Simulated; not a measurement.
Neutral flerovium, 114 electrons, occupied as [Rn] 5f14 6d10 7s2 7p2 (a chosen configuration; the ground configuration is not known). Calculated with a radial shooting solver on a logarithmic mesh with Libxc functionals: Dirac Kohn-Sham, PBEsol, spin-unpolarised, spherical densities, point nucleus; open shells are shared between the two j in proportion to 2j + 1.

Spin-orbit splittings of the eigenvalues, e(l+1/2) - e(l-1/2), with zeta = 2 splitting/(2l+1) and mean radii in bohr:

shell  occ.  splitting (eV)  zeta (eV)  <r> j=l-1/2  <r> j=l+1/2
2p        6           12100       8067      0.02983      0.04370
3p        6            2938       1959      0.09508       0.1198
3d       10           485.3      194.1       0.1020       0.1086
4p        6           842.2      561.5       0.2167       0.2617
4d       10           131.9      52.75       0.2528       0.2645
4f       14           39.03      11.15       0.2435       0.2489
5p        6           244.5      163.0       0.4430       0.5304
5d       10           33.80      13.52       0.5586       0.5840
5f       14               ?          ?       0.6672       0.6830
6p        6           53.14      35.42       0.9385        1.167
6d       10           4.315      1.726        1.489        1.604
7p        2           4.174      2.783        2.693        3.977

Estimate the 5f splitting.

Answer. 7.363 eV (zeta = 2.104 eV).

Run time: the run behind this took 0.33 s of wall time on one thread (processor not recorded).
